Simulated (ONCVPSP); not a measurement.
manganese: excitation energies, all-electron against ONCV

manganese (Mn), optimised norm-conserving Vanderbilt (ONCV), made with ONCVPSP 4.0.1 (PBE, scalar-relativistic). Core [Ne] 3s2, reference 3p6 3d5 4s2. Waves: 4s: rc 2.10 bohr, ncon 5, nbas 9, qcut 3.9 1/bohr, 2 projectors, debl 2.5 Ha; 3p: rc 0.95 bohr, ncon 4, nbas 8, qcut 9.1 1/bohr, 1 projector; 3d: rc 1.50 bohr, ncon 4, nbas 9, qcut 11.6 1/bohr, 2 projectors, debl 4 Ha. Local part: polynomial inside 0.60 bohr (lpopt 5, dvloc0 2 Ha). Core correction: polynomial model core, fcfact 0.6.

Energies are relative to the spin-unpolarised reference configuration 3p6 3d5 4s2; without spin polarisation the order of configurations can differ from experiment. Not all tests gave a result: 1 of 4 tests not solved or not reliable.

```
valence configuration  charge  ΔE all-electron (eV)  error AE − PS (meV)
          3p6 3d5 4s1      +1                 8.416                 -6.5
          3p6 3d5 4s0      +2                24.015                  -36
          3p6 3d6 4s1       0                -0.358                  -44
```

Levels in the configuration 3p6 3d5 4s0:

```
level  all-electron (eV)  pseudo (eV)
   3p            -72.429      -72.258
   3d            -24.318      -24.231
```

Note: ghosts flagged at negative energy: s at -65.1 eV; GHOST(+) flagged for s at 191.7 eV. A true bound ghost makes a file unfit for plane-wave use.

Cost: the ONCVPSP run behind this took 3.6 s of wall time on one thread (processor not recorded).
